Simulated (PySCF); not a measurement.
Species: 3-hydroxypyridine, C5H5NO.
SMILES with atom numbers: `[OH:1][c:2]1[cH:3][cH:4][cH:5][n:6][cH:7]1` (hydrogens: H8 on O1; H9 on C3; H10 on C4; H11 on C5; H12 on C7)

Torsions of this conformer, `[OH:1][c:2]1[cH:3][cH:4][cH:5][n:6][cH:7]1`: H–O1–C2–C3 180°.

The closed-shell ground state was solved at several levels (PySCF, density fitting, gas phase, non-relativistic). One conformer (not necessarily the lowest) at the PBE0-D3(BJ)/def2-SVP geometry, without solvent, vibrations or thermal averaging.

```tsv
level	basis functions	HOMO (eV)	LUMO (eV)	gap (eV)	dipole (D)
HF/pcJ-1	239	-9.00	2.83	11.83	1.13
mPW1PW91/pcSseg-2	322	-6.96	-0.89	6.07	1.35
B3LYP/def2-TZVP	247	-6.69	-1.03	5.66	1.35
PBE0/cc-pVDZ	123	-6.72	-0.56	6.16	1.39
B3LYP/pcJ-0	106	-6.77	-0.88	5.89	1.24
BLYP/pcSseg-1	144	-5.71	-1.55	4.16	1.45
PBE0/STO-3G	40	-4.59	2.28	6.87	1.68
PBE0/cc-pVTZ	280	-6.85	-0.76	6.09	1.38
```

**Question.** Estimate the row for KT2/pcJ-1, a basis of 239 functions; the other rows only guide the guess.

**Answer.** HOMO -5.88 eV, LUMO -1.65 eV, gap 4.23 eV, dipole 1.40 D.

**Question.** Over all these levels, which gives the widest orbital gap and which the narrowest?

**Answer.** HF/pcJ-1 (Hartree–Fock, all exact exchange) has the widest, 11.83 eV, and BLYP/pcSseg-1 (GGA) the narrowest, 4.16 eV. Functional and basis both differ between the two, so the spread mixes both effects. The HOMO need not be the same orbital at Hartree–Fock and at DFT levels.

**Question.** How much does the basis alone move the frontier levels among the 3 PBE0 rows?

**Answer.** The HOMO by 2.26 eV and the LUMO by 3.04 eV. By rising basis size (HOMO, LUMO in eV): STO-3G -4.59, 2.28; cc-pVDZ -6.72, -0.56; cc-pVTZ -6.85, -0.76.

**Question.** How far do the dipole and the HOMO energy spread over the levels?

**Answer.** The dipole runs from 1.13 to 1.68 D (mean 1.37 D) and the HOMO from -9.00 to -4.59 eV.

Run times: 9 timed runs behind this (inputs of 12 atoms) took 2.7 to 69 s of wall time each (median 21 s), on one thread (processor not recorded). Of these: PBE0/STO-3G NMR shielding, 2.7 s; PBE0/cc-pVDZ NMR shielding, 10 s; BLYP/pcSseg-1 NMR shielding, 16 s; KT2/pcJ-1 indirect spin-spin coupling, 23 s; PBE0/cc-pVTZ NMR shielding, 32 s; B3LYP/def2-TZVP indirect spin-spin coupling, 69 s. This isn't a like-for-like benchmark.
